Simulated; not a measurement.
Question: Species: the uranium ion U36+. Configuration: [Kr] 4d10 4f10. Calculated with a radial shooting solver on a logarithmic mesh with Libxc functionals: Dirac Kohn-Sham, exchange-only PBE, spin-unpolarised, spherical densities, finite nucleus; open shells fill j = l - 1/2 first; Fermi nuclear charge, rms radius 5.8571 fm.

Spin-orbit splittings of the eigenvalues, e(l+1/2) - e(l-1/2), with zeta = 2 splitting/(2l+1) and mean radii in bohr:

shell  occ.  splitting (eV)  zeta (eV)  <r> j=l-1/2  <r> j=l+1/2
2p        6            3830       2553      0.04575      0.05597
3p        6           887.6      591.7       0.1379       0.1560
3d       10           180.6      72.25       0.1345       0.1399
4p        6           247.1      164.7       0.3099       0.3424
4d       10           47.38      18.95       0.3349       0.3441
4f       10               ?          ?       0.3221       0.3262

Estimate the 4f splitting.

Answer: 13.31 eV (zeta = 3.804 eV).

Time and hardware: the run behind this took 0.12 s on one thread (processor not recorded).
